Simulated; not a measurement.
A nudged elastic band was laid between two geometries of C2H8BNSi (13 atoms, charge 0, multiplicity 1).

The calculation used RKS PBE0-D4/def2-mTZVP.

```
movable images  : 7
climbing image  : yes
spring          : 5.0 eV/Å²
optimiser       : quadratic models (default)
start path      : IDPP
force threshold : 0.03 eV/Å
iteration limit : 46
end points      : relaxed
```

Image 0:

```xyz
13
Properties=species:S:1:pos:R:3
C -2.253 -0.258 -0.474
Si -0.539 -1.037 -0.509
B 0.889 0.152 0.210
C 2.372 0.515 0.606
N 1.186 1.353 0.742
H -3.007 -0.939 -0.876
H -2.280 0.658 -1.068
H -2.545 -0.001 0.547
H -0.182 -1.410 -1.911
H -0.542 -2.303 0.283
H 2.821 0.142 1.526
H 3.102 0.814 -0.146
H 0.998 2.281 1.084
```

Image 8:

```xyz
13
Properties=species:S:1:pos:R:3
C -2.170 -0.058 -0.813
Si -0.453 -0.828 -0.853
B 0.851 0.065 0.361
C 2.267 0.261 1.028
N 1.061 1.049 1.255
H -2.597 -0.104 0.192
H -2.854 -0.575 -1.490
H -2.136 0.993 -1.111
H 0.089 -0.782 -2.245
H -0.537 -2.271 -0.477
H 2.601 -0.376 1.847
H 3.082 0.750 0.495
H 0.817 1.841 1.826
```

Q: What changes between the two ends?

A: No bond is made or broken. The dihedral H7–C1–Si2–B3 goes from 60 to -180°. The two ends are copies of one structure, up to a mirror image or an exchange of like atoms.

Q: What energy profile does the band end with?

A: The run converged. The highest image is number 4 of 0 to 8, 0.056 eV above the ends, which have the same energy within 2 meV. A vibrational analysis at the climbing image gives one clearly imaginary mode, 156i cm⁻¹: a first-order saddle point.

```csv
image,path coordinate (Å),energy (eV),dihedral H7–C1–Si2–B3 (°)
0,0.00,0.000,60
1,0.44,0.008,74
2,0.88,0.027,89
3,1.32,0.047,105
4,1.76,0.056,120
5,2.20,0.047,135
6,2.64,0.027,151
7,3.07,0.008,165
8,3.51,0.000,-180
```

Q: What is the geometry of the highest image?

A: 
```xyz
13
Properties=species:S:1:pos:R:3
C -2.199 -0.075 -0.758
Si -0.476 -0.853 -0.812
B 0.864 0.074 0.336
C 2.295 0.287 0.962
N 1.097 1.087 1.192
H -2.944 -0.788 -0.400
H -2.513 0.260 -1.748
H -2.225 0.791 -0.094
H 0.043 -0.862 -2.212
H -0.541 -2.283 -0.384
H 2.647 -0.324 1.794
H 3.099 0.755 0.394
H 0.873 1.897 1.744
```

Q: What are the harmonic wavenumbers there?

A: 156i, 46, 102, 167, 298, 323, 431, 506, 687, 700, 750, 870, 878, 914, 943, 945, 960, 1019, 1144, 1169, 1321, 1489, 1491, 1501, 1600, 2193, 2198, 3064, 3069, 3137, 3140, 3142, 3659 cm⁻¹.

The run took 2.8 min on 2 threads of Intel(R) Xeon(R) Platinum 8259CL CPU @ 2.50GHz (Skylake/Cascade Lake), with other jobs on the host, peak memory 0.3 GiB.
